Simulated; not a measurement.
Calculated with an electronic-structure code (gas phase, PBE0-D4/def2-TZVP geometries, no zero-point term in ΔE). CCSD(T)/CBS adds triple-zeta CCSD(T) − MP2 to the extrapolated MP2 energy (def2 sets, frozen cores). For Ge outer-core shells are correlated without core-valence functions, which leaves a few kJ/mol of doubt a bond. Scalar relativity is left out up to krypton. One conformer a species, not always the lowest.

Consider the ligand exchange at a Ge–N bond: `C[N]([SiH2]Cl)[GeH2][Cl]` + `S[SiH2]Cl` → `Cl[SiH2][S][GeH2][Cl]` + `CN[SiH2]Cl`.

| species | CCSD(T)/CBS(def2) energy (Eh) |
| --- | --- |
| `C[N]([SiH2]Cl)[GeH2][Cl]` | -3381.83926 |
| `S[SiH2]Cl` | -1148.50980 |
| `Cl[SiH2][S][GeH2][Cl]` | -3685.06874 |
| `CN[SiH2]Cl` | -845.29269 |

**Question.** Work out ΔE.

**Answer.** ΔE = (-3685.06874) + (-845.29269) − (-3381.83926) − (-1148.50980) = -0.01237 Eh = -0.34 eV.

Largest T1 diagnostic among the species: 0.011.

In def2-TZVPP, CCSD(T) changes the Hartree–Fock value by +0.07 eV (the triples alone add −0.00 eV) and MP2 changes it by +0.04 eV.

Wall-clock times of runs on species here: PBE0-D4/def2-TZVP vibrational analysis (2 runs), 44 s to 2.5 min each. They ran on 2 threads (processor not recorded). Development build of the program.
